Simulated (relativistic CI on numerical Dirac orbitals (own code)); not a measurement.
# Calculated levels, Th IV

These numbers are calculated, not measured: Dirac-Coulomb-Breit CI, KLI orbitals optimised for each configuration, a model potential for QED, valence Slater integrals scaled by 0.8 (own radial code, finite nucleus).

Configuration list (outside the closed core [Rn]): 5f.

The lowest level is 5f ²F°5/2, with 100 % of that term; Hund's rules for 5f give ²F° with J = 5/2, in agreement.

```
No.  Configuration  Term    J  E (cm⁻¹)    %  jj configuration (%)
  1             5f   ²F°  5/2       0.0  100           5f5/2 (100)
  2             5f   ²F°  7/2    3835.4  100           5f7/2 (100)
```

Energies count from the lowest computed level; ° marks odd parity. Filled j subshells are mostly left out of the jj labels.

The mean weight of the leading LS term, summed over parents, in these 2 levels is 100 %, and that of the leading jj configuration (from the same eigenvectors) 100 %.

One configuration and one scale for all Slater integrals: terms of lower spin can come out thousands of cm⁻¹ low, and their order can be wrong. 1 of the 1 excited levels that our extract of the measured tables holds in this range could be paired (the sources list more); they are missed by 490 cm⁻¹ on average and 490 at most, and levels without a partner can miss by more.

Time and hardware: the run behind this took 0.12 s of wall time on one thread (processor not recorded).
